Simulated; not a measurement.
`C[N][SiH2]F` radical, relaxed with UKS PBE0-D4/def2-TZVP from a PBE-D4/def2-SVP geometry. The force threshold is 0.005 eV/Å; the program also tests the step.

Total charge 0; spin multiplicity 2.

Start:

```xyz
9

C    -0.803    0.234    1.168
N     0.447   -0.133    0.612
Si    0.834   -0.211   -1.082
F     2.438   -0.476   -1.231
H    -0.704    0.582    2.223
H    -1.408    0.981    0.593
H    -1.450   -0.683    1.226
H     0.527    1.083   -1.793
H     0.119   -1.377   -1.715
```

How much energy does the relaxation release, and in how many steps? (An estimate is asked.)

The program gave: 6.48 kJ/mol, in 10 steps, 1 of them rejected.

Which bonds change most? (Estimate.)

The program gave: Si3–F4 from 1.633 to 1.592 Å; Si3–H8 from 1.507 to 1.486 Å; Si3–H9 from 1.507 to 1.486 Å; C1–H7 from 1.124 to 1.103 Å.

Give the relaxed structure. (Best estimate.)

The program gave:
```xyz
9

C    -0.795    0.226    1.150
N     0.490   -0.076    0.630
Si    0.825   -0.203   -1.054
F     2.377   -0.503   -1.242
H    -0.734    0.576    2.185
H    -1.378    0.944    0.556
H    -1.389   -0.703    1.168
H     0.531    1.079   -1.746
H     0.075   -1.339   -1.648
```

Wall times of runs on this molecule (9 atoms): PBE0-D4/def2-SVP single point, 1.3 s; PBE0-D4/def2-TZVP relaxation, 30 s; PBE0-D4/def2-TZVP vibrational analysis, 72 s. They ran on 4 threads of Arm Neoverse V2. The hosts were shared, and the program was a development build.
